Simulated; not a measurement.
Ideal-gas functions of H$_{3}$NS$_{2}$Si (`N[SiH]1SS1`) at 298.15 K and 1 bar, from a frequency run at PBE0-D4/def2-TZVP.

Molar mass 109.25 g/mol, point group Cs (symmetry number 1), electronic degeneracy 1, moments of inertia 90.801, 169.944, 229.801 u Å². Harmonic wavenumbers (cm⁻¹, unscaled): 31, 222, 241, 351, 431, 459, 598, 652, 727, 904, 951, 1566, 2284, 3627, 3733.

Use S(trans) = R[1.5 ln M + 2.5 ln T − 1.1517]; rotational temperatures θ = 24.2544 K / I; S(rot) = R[ln(√π/σ · √(T³/θAθBθC)) + 1.5]; for each mode x = 1.438777 ν̃/T, S = R[x/(eˣ − 1) − ln(1 − e⁻ˣ)] and H = RT x/(eˣ − 1); 1 cm⁻¹ = 0.0119627 kJ/mol; R = 8.31446 J/(mol·K).

Task: By hand: the entropy, in J/(mol·K).

Result: Translation 167.4. Rotation: θ = 0.2671, 0.1427, 0.1055 K, giving 111.2. Vibration, mode by mode: 24.12, 8.13, 7.51, 4.86, 3.58, 3.22, 1.90, 1.54, 1.15, 0.58, 0.48, 0.04, 0.00, 0.00, 0.00, in all 57.1. Electronic 0.0. Sum 335.7 J/(mol·K).

Task: By hand: H − E and G − E in kJ/mol, counted from the electronic energy.

Result: Zero-point energy ½ × 16777 × 0.0119627 = 100.3; thermal vibration 8.7; translation, rotation and pV give 4 RT = 9.9. H − E = 118.9 kJ/mol, and G − E = 118.9 − 298.15 × 335.7/1000 = 18.8 kJ/mol.

Vibration gives 17 % of the entropy, 24.1 J/(mol·K) of it from the mode under 150 cm⁻¹: soft modes count most, and the harmonic formula is weakest for them. The sum counts one conformer and one mirror image; others add a mixing term.

Wall-clock times of runs on this molecule (7 atoms): PBE0-D4/def2-TZVP relaxation, 66 s; PBE0-D4/def2-TZVP vibrational analysis, 90 s. They ran on 2 threads of Arm Neoverse V2. The hosts were shared, and the program was a development build.
